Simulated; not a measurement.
`[F][Sn]([F])([F])[Br]` + `CNC` → `C[N](C)[Sn]([F])([F])[F]` + HBr at 400 K and 1 bar (ligand exchange at the Sn–Br bond).

Isolated molecules relaxed with PBE0-D4/def2-TZVP; ΔE leaves out vibrations. CBS: MP2 limit from def2 TZ/QZ plus the TZ coupled-cluster correction, frozen cores. Elements past krypton have def2 core potentials. For Br, Sn outer-core shells are correlated without core-valence functions, which leaves a few kJ/mol of doubt a bond. Scalar relativity is left out up to krypton. One conformer a species, not always the lowest.

| species | CCSD(T)/CBS energy (Eh) | H − E (kJ/mol) | S (J/(mol·K)) |
| --- | --- | --- | --- |
| `[F][Sn]([F])([F])[Br]` | -3086.86202 | 48.3 | 386.2 |
| `CNC` | -135.00321 | 264.6 | 293.2 |
| `C[N](C)[Sn]([F])([F])[F]` | -647.91583 | 275.8 | 473.3 |
| HBr | -2573.91920 | 27.6 | 207.2 |

H − E and S are ideal-gas, rigid-rotor, harmonic terms from PBE0-D4/def2-TZVP, for one conformer and one mirror image of each species. 1 Eh = 2625.50 kJ/mol, R = 8.31446 J/(mol·K).

Q: By hand: ΔE, ΔH, ΔS and ΔG.

A: ΔE = (-647.91583) + (-2573.91920) − (-3086.86202) − (-135.00321) = 0.03020 Eh = 79.3 kJ/mol. Δ(H − E) = 275.8 + 27.6 − 48.3 − 264.6 = -9.5, so ΔH = 69.8 kJ/mol. ΔS = 473.3 + 207.2 − 386.2 − 293.2 = 1.1 J/(mol·K). ΔG = 69.8 − 400 × (1.1)/1000 = 69.4 kJ/mol.

Q: By hand: the equilibrium constant, and the temperature at which ΔG would vanish if ΔH and ΔS stayed fixed.

A: log₁₀ K = −ΔG/(RT ln 10) = -9.1. ΔG = 0 at ΔH/ΔS = 63455 K, far beyond where these terms or the molecules hold.

The number of gas molecules stays the same, so ΔS is small and ΔH decides. A doubt of 5 kJ/mol in ΔE shifts log₁₀ K by 0.7 here. Other conformers and mirror images would add mixing entropy, several J/(mol·K) or more a flexible species. Modes under 60 cm⁻¹, often nearly free rotors, make the harmonic entropy too high. These are equilibria of isolated gas molecules and say nothing of rates. Largest T1 diagnostic: 0.014 (customary marks: 0.02 for closed shells, 0.045 for open ones).

Wall-clock times of runs on species here (2 to 13 atoms): PBE0-D4/def2-TZVP relaxation (4 runs), 2.5 to 23 s each on 2 to 4 threads, plus one NVIDIA H100 GPU for one of the runs; PBE0-D4/def2-TZVP vibrational analysis (4 runs), 3.5 s to 1.9 min each on 2 to 4 threads, plus one NVIDIA H100 GPU for one of the runs. They ran on AMD EPYC 7R13 or Arm Neoverse V1 (where recorded). Some hosts and some GPUs were shared with other jobs. The program was a development build.
